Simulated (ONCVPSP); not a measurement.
thulium (Tm) ONCV: all-electron and pseudo phase curves

```
Element                 : Tm
Generator               : ONCVPSP 4.0.1
Type                    : optimised norm-conserving Vanderbilt (ONCV)
Functional              : PBE
Relativity              : scalar-relativistic
Frozen core             : [Kr] 4d10
Valence charge          : 23
Reference configuration : 4f13 5s2 5p6 6s1.5 (charge +0.5)
Partial waves           : 5s+6s: rc 1.80 bohr, ncon 4, nbas 7, qcut 6.7 1/bohr, 2 projectors; 5p: rc 2.40 bohr, ncon 4, nbas 7, qcut 5.2 1/bohr, 2 projectors, debl 2.2 Ha; d scattering state at 0.11 Ha: rc 2.35 bohr, ncon 4, nbas 8, qcut 3.8 1/bohr, 3 projectors, debl 1.4 Ha; 4f: rc 0.85 bohr, ncon 4, nbas 9, qcut 20.6 1/bohr, 2 projectors, debl 0.4 Ha
Local potential         : polynomial inside 0.60 bohr (lpopt 5, dvloc0 -1 Ha)
Core correction         : Teter function, fcfact 3, rcfact 1.7
```

In the d channel the program set the typed energies aside and used 0.050, 1.450, 2.850 Ha.

The phase is arctan(r·R′/R) of the radial function R(r), unwrapped; energies in Ha, scanned from -4 to 5 Ha. A pole is an energy at which the radial function vanishes at the test radius. The pseudo phase is shifted by a multiple of π to meet the all-electron one at the reference energy, and phase errors are pseudo minus all-electron; the curves can meet again beyond the range given. Levels narrower than the energy grid can be missing from the lists of poles.

| channel | radius (bohr) | reference energy (Ha) | poles, all-electron | poles, pseudo | unbroken range about the reference energy with phases within 0.05 rad | phase error 1 Ha above the reference energy (rad) |
| --- | --- | --- | --- | --- | --- | --- |
| s | 1.83 | -0.24 | -1.52 | -1.52, 4.95 | below 4.7 | -0.001 |
| p | 2.43 | -1.11 | -0.92, 3.14 | -0.92, 3.11 | below 4.5 | -0.000 |
| d | 2.39 | 0.05 | 0.66, 4.96 | 0.66, 4.95 | the whole range | +0.000 |
| f | 0.86 | -0.23 | 2.58 | 2.58 | the whole range | -0.000 |

Note: ghosts flagged at negative energy: s at -960.7 eV, p at -343.0 eV, d at -162.5 eV; GHOST(+) flagged for s at 140.1 eV. A true bound ghost makes a file unfit for plane-wave use.

Phases in the s channel:

| E (Ha) | all-electron | pseudo |
| --- | --- | --- |
| -3.98 | 1.188 | 1.188 |
| -3.50 | 1.073 | 1.073 |
| -3.02 | 0.763 | 0.763 |
| -2.54 | -0.446 | -0.446 |
| -2.06 | -1.320 | -1.320 |
| -1.58 | -1.553 | -1.553 |
| -1.10 | -1.667 | -1.667 |
| -0.62 | -1.754 | -1.754 |
| -0.14 | -1.844 | -1.844 |
| 0.34 | -1.964 | -1.964 |
| 0.82 | -2.167 | -2.167 |
| 1.30 | -2.596 | -2.600 |
| 1.78 | -3.403 | -3.416 |
| 2.26 | -4.019 | -4.032 |
| 2.74 | -4.295 | -4.307 |
| 3.22 | -4.433 | -4.446 |
| 3.70 | -4.516 | -4.531 |
| 4.18 | -4.571 | -4.593 |
| 4.66 | -4.611 | -4.654 |

Time and hardware: the ONCVPSP run behind this took 6.9 s on one thread (processor not recorded).
